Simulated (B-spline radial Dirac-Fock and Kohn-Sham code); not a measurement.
# X-ray form factors of astatine in several charge states

Calculated with a B-spline atomic structure program, using relativistic Hartree-Fock (Dirac-Fock) wave functions, averaged over the configuration.

Configurations: At [Xe] 4f14 5d10 6s2 6p5; At⁺ [Xe] 4f14 5d10 6s2 6p4; At²⁺ [Xe] 4f14 5d10 6s2 6p3; At³⁺ [Xe] 4f14 5d10 6s2 6p2; At⁴⁺ [Xe] 4f14 5d10 6s2 6p1; At⁵⁺ [Xe] 4f14 5d10 6s2. The first column is f₀ of At, the others are differences from it.

```csv
s (Å⁻¹),At,Δ At⁺,Δ At²⁺,Δ At³⁺,Δ At⁴⁺,Δ At⁵⁺
0,85.000,-1.000,-2.000,-3.000,-4.000,-5.000
0.1,80.208,-0.379,-0.854,-1.398,-1.993,-2.629
0.2,71.537,+0.061,+0.096,+0.096,+0.055,-0.026
0.3,63.728,+0.045,+0.112,+0.198,+0.295,+0.397
0.4,56.980,-0.001,+0.007,+0.025,+0.057,+0.102
0.5,51.077,-0.011,-0.027,-0.044,-0.062,-0.080
0.7,41.673,-0.002,-0.007,-0.015,-0.026,-0.041
0.9,34.749,+0.002,+0.006,+0.011,+0.016,+0.023
1.1,29.271,+0.001,+0.004,+0.007,+0.012,+0.018
1.4,22.909,0.000,-0.001,-0.002,-0.003,-0.005
```
